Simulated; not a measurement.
The numbers below are computed, except where a source is named.
Correlation energies from several functionals, in hartree. Species: Zr4+ [Kr]; Rf4+ [Rn] 5f14; Cs+ [Xe]; Rf4+ [Rn] 5f14; He+ 1s1. Code: a radial shooting solver on a logarithmic mesh with Libxc functionals. Model: non-relativistic Kohn-Sham, PBE, spin-polarised, spherical densities, point nucleus. Every spin shell is full or empty, so the densities are truly spherical. Functionals are evaluated on that one density, not self-consistently.

| functional | Zr4+ | Rf4+ | Cs+ | Rf4+ | He+ |
|---|---|---|---|---|---|
| PW92 | -3.4742 | -11.044 | -5.2404 | -11.044 | -0.029360 |
| VWN5 | -3.4898 | -11.087 | -5.2627 | -11.087 | -0.029302 |
| PZ | -3.4725 | -11.058 | -5.2411 | -11.058 | -0.029483 |
| Wigner | -1.9385 | -5.4703 | -2.8925 | -5.4703 | 0 |
| Chachiyo | -3.4277 | -10.936 | -5.1732 | -10.936 | -0.029135 |
| PBE | -1.8551 | -6.6535 | -2.9490 | -6.6535 | -0.0060735 |
| PBEsol | -2.1174 | -7.3985 | -3.3312 | -7.3985 | -0.0083435 |
| LYP | -1.8258 | -5.6493 | -2.7713 | -5.6493 | 0 |
| P86 | -2.1141 | -7.4388 | -3.3439 | -7.4388 | 0.0024122 |
| PW91 | -2.0184 | -7.1181 | -3.1838 | -7.1181 | -0.0072057 |
| OP (B88) | -1.7764 | -5.5863 | -2.6951 | -5.5863 | 0 |
| revTPSS | -1.8825 | -6.6931 | -2.9853 | -6.6931 | 0 |
| r2SCAN | -1.8595 | -6.7079 | -2.9562 | -6.7079 | 0 |
| Tao-Mo | -1.7780 | -6.5377 | -2.8514 | -6.5377 | 0 |

Run times: 5 timed runs behind this needed 0.09 to 0.4 s of wall time each (median 0.26 s), on one thread (processor not recorded).
